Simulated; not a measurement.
All-electron atom: the rhodium ion Rh21+ in [Ar] 3d6 (the NIST ground configuration). All-electron calculation, Dirac Kohn-Sham, exchange-only LDA, spin-unpolarised, spherical densities, finite nucleus; open shells fill j = l - 1/2 first; Fermi nuclear charge, rms radius 4.4945 fm. Program: a radial shooting solver on a logarithmic mesh with Libxc functionals.

Normalised radial functions P(r) = r R(r) (large component), r in bohr:

```
   r/bohr * 2p3/2, o 3s1/2 (the largest magnitude, 2.75, reaches the edge; | marks zero, & curves that meet)
 0.002624                             * o
 0.002958                             *  o
 0.003336                             *  o
 0.003791                             *  o
 0.004274                             *  o
 0.004819                             |*  o
 0.005434                             |*  o
 0.006176                             |*  o
 0.006963                             |*   o
 0.007851                             |*   o
 0.008852                             | *  o
  0.01006                             | *   o
  0.01134                             | *   o
  0.01279                             |  *  o
  0.01442                             |   * o
  0.01639                             |   * o
  0.01848                             |    *o
  0.02083                             |     &
  0.02349                             |    o  *
   0.0267                             |    o   *
   0.0301                             |   o      *
  0.03394                             | o          *
  0.03827                             |o             *
  0.04349                            o|                *
  0.04904                          o  |                  *
  0.05529                         o   |                    *
  0.06234                       o     |                      *
  0.07085                     o       |                        *
  0.07989                    o        |                         *
  0.09007                   o         |                          *
   0.1016                   o         |                          *
   0.1154                    o        |                         *
   0.1301                     o       |                        *
   0.1467                        o    |                      *
   0.1654                            o|                   *
    0.188                             |  o            *
    0.212                             |       o    *
    0.239                             |         * o
   0.2695                             |      *       o
   0.3063                             |    *            o
   0.3454                             |  *              o
   0.3894                             | *               o
   0.4391                             |*              o
    0.499                             *            o
   0.5626                             *        o
   0.6344                             *     o
   0.7153                             *   o
   0.8129                             * o
   0.9166                             *o
    1.033                             &
    1.165                             &
    1.324                             &
    1.493                             &
    1.684                             &
    1.898                             &
    2.157                             &
    2.432                             &
```

2p3/2: eigenvalue -3671.7 eV, 0 radial nodes, <r> = 0.125 bohr, 90 % of the charge inside 0.203 bohr. 3s1/2: eigenvalue -1238.7 eV, 2 radial nodes at r = 0.0414, 0.171 bohr, <r> = 0.373 bohr, 90 % of the charge inside 0.546 bohr.

The calculation behind this took 0.08 s of wall time on one thread of Intel Xeon Platinum 8375C. The host was shared with other jobs.
